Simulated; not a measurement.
Results of a calculation; reference values are marked as such.
The rhenium ion Re2+, configuration [Kr] 4d10 4f14 5s2 5p5.75 5d5 6p0.25 (fractional occupations, a model configuration).

Code: a radial shooting solver on a logarithmic mesh with Libxc functionals. Model: scalar-relativistic Kohn-Sham, PBE, spin-polarised, spherical densities, point nucleus; open shells are filled with parallel spins first (spin-orbit coupling, left out, can overturn this in heavy ions).

Energy parts (hartree):
part                       energy
total                 -16691.0089
kinetic                18448.9087
electron-nucleus      -41273.0468
Hartree                 6463.2069
exchange-correlation    -330.0776

Orbitals (lengths in bohr, moments of r in powers of bohr; r(max) is where P^2 peaks):
| orbital | occ. | eigenvalue (hartree) | r(max) | <1/r> |
|---|---|---|---|---|
| 1s up | 1 | -2634.414 | 0.01124 | 88.80 |
| 1s down | 1 | -2634.413 | 0.01124 | 88.80 |
| 2s up | 1 | -457.3048 | 0.06451 | 20.77 |
| 2s down | 1 | -457.2945 | 0.06451 | 20.77 |
| 2p up | 3 | -399.1195 | 0.05303 | 18.75 |
| 2p down | 3 | -399.1109 | 0.05303 | 18.75 |
| 3s up | 1 | -106.3852 | 0.1819 | 7.694 |
| 3s down | 1 | -106.3817 | 0.1819 | 7.694 |
| 3p up | 3 | -89.23172 | 0.1803 | 7.086 |
| 3p down | 3 | -89.22776 | 0.1803 | 7.086 |
| 3d up | 5 | -69.80294 | 0.1469 | 6.690 |
| 3d down | 5 | -69.79575 | 0.1469 | 6.690 |
| 4s up | 1 | -22.73249 | 0.4125 | 3.275 |
| 4s down | 1 | -22.72257 | 0.4126 | 3.274 |
| 4p up | 3 | -17.10693 | 0.4330 | 2.971 |
| 4p down | 3 | -17.09764 | 0.4331 | 2.971 |
| 4d up | 5 | -10.05355 | 0.4432 | 2.647 |
| 4d down | 5 | -10.04249 | 0.4433 | 2.648 |
| 4f up | 7 | -2.22883 | 0.4170 | 2.159 |
| 4f down | 7 | -2.20715 | 0.4167 | 2.170 |
| 5s up | 1 | -3.83451 | 0.9396 | 1.289 |
| 5s down | 1 | -3.73990 | 0.9339 | 1.304 |
| 5p up | 3 | -2.43690 | 1.064 | 1.087 |
| 5p down | 2.75 | -2.31540 | 1.054 | 1.102 |
| 5d up | 5 | -0.87839 | 1.400 | 0.7419 |
| 5d down | 0 | -0.73450 | 1.385 | 0.7390 |
| 6s up | 0 | -0.79348 | 2.350 | 0.4832 |
| 6p up | 0.25 | -0.53058 | 2.929 | 0.3809 |

The highest occupied level is 6p up at -14.438 eV. The configuration is held as typed, so some empty levels lie below it. Spin moment in Bohr magnetons: 5.5. The density falls to 0.001 e/bohr^3 at r = 3.82 bohr.

Time and hardware: the run behind this took 0.43 s of wall time on one thread (processor not recorded).
